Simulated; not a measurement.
Ra1.25+, configuration [Hg] 7s(up 0.5, down 0.5) 6p(up 3, down 2.75) (fractional occupations, a model configuration).

All-electron calculation, scalar-relativistic Kohn-Sham, PBE, spin-polarised, spherical densities, finite nucleus; Fermi nuclear charge, rms radius 5.7211 fm. Program: a radial shooting solver on a logarithmic mesh with Libxc functionals.

Energy parts (eV):
part                       energy
total                  -679265.17
kinetic                 784432.00
electron-nucleus      -1706928.55
Hartree                 255092.36
exchange-correlation    -11860.98

Orbitals (lengths in bohr, moments of r in powers of bohr; r(90%) holds 90 % of the orbital's charge):
| orbital | occ. | eigenvalue (eV) | r(90%) | <1/r> | <r^2> |
|---|---|---|---|---|---|
| 1s up | 1 | -104128.6 | 0.0269 | 113.5 | 0.0002963 |
| 1s down | 1 | -104128.6 | 0.0269 | 113.5 | 0.0002963 |
| 2s up | 1 | -19145.80 | 0.0954 | 26.72 | 0.004453 |
| 2s down | 1 | -19145.80 | 0.0954 | 26.72 | 0.004453 |
| 2p up | 3 | -16142.42 | 0.0922 | 22.83 | 0.003896 |
| 2p down | 3 | -16142.41 | 0.0922 | 22.83 | 0.003896 |
| 3s up | 1 | -4755.868 | 0.232 | 9.882 | 0.02853 |
| 3s down | 1 | -4755.863 | 0.232 | 9.882 | 0.02853 |
| 3p up | 3 | -3911.614 | 0.241 | 8.773 | 0.03012 |
| 3p down | 3 | -3911.609 | 0.241 | 8.773 | 0.03012 |
| 3d up | 5 | -3126.384 | 0.226 | 8.181 | 0.02502 |
| 3d down | 5 | -3126.379 | 0.226 | 8.181 | 0.02502 |
| 4s up | 1 | -1173.144 | 0.492 | 4.293 | 0.1334 |
| 4s down | 1 | -1173.136 | 0.492 | 4.293 | 0.1334 |
| 4p up | 3 | -896.7518 | 0.533 | 3.815 | 0.1543 |
| 4p down | 3 | -896.7435 | 0.533 | 3.815 | 0.1543 |
| 4d up | 5 | -600.8383 | 0.569 | 3.443 | 0.1700 |
| 4d down | 5 | -600.8291 | 0.569 | 3.443 | 0.1700 |
| 4f up | 7 | -281.0202 | 0.605 | 3.087 | 0.1772 |
| 4f down | 7 | -281.0103 | 0.605 | 3.087 | 0.1772 |
| 5s up | 1 | -250.6174 | 1.03 | 1.891 | 0.5986 |
| 5s down | 1 | -250.5961 | 1.03 | 1.891 | 0.5986 |
| 5p up | 3 | -168.0840 | 1.18 | 1.634 | 0.7650 |
| 5p down | 3 | -168.0639 | 1.18 | 1.634 | 0.7649 |
| 5d up | 5 | -77.6399 | 1.46 | 1.322 | 1.128 |
| 5d down | 5 | -77.6050 | 1.46 | 1.323 | 1.127 |
| 6s up | 1 | -43.1880 | 2.38 | 0.7815 | 3.110 |
| 6s down | 1 | -43.0297 | 2.38 | 0.7821 | 3.108 |
| 6p up | 3 | -24.6297 | 2.98 | 0.6204 | 4.793 |
| 6p down | 2.75 | -24.4564 | 2.99 | 0.6201 | 4.803 |
| 7s up | 0.5 | -9.2719 | 5.93 | 0.3028 | 19.19 |
| 7s down | 0.5 | -9.2296 | 5.95 | 0.3018 | 19.29 |

The highest occupied level is 7s down at -9.230 eV. The electron density at the nucleus is 4.848e+06 e/bohr^3 (large components only). The spin density at the nucleus is -1.299 e/bohr^3 (1s -0.217, 2s 0.071, 3s 0.078, 4s 0.045, 5s 0.189, 6s -2.010, 7s 0.544).

Timing: the calculation behind this took 0.41 s on one thread of Arm Neoverse N1. The host was shared, so the time is rough.
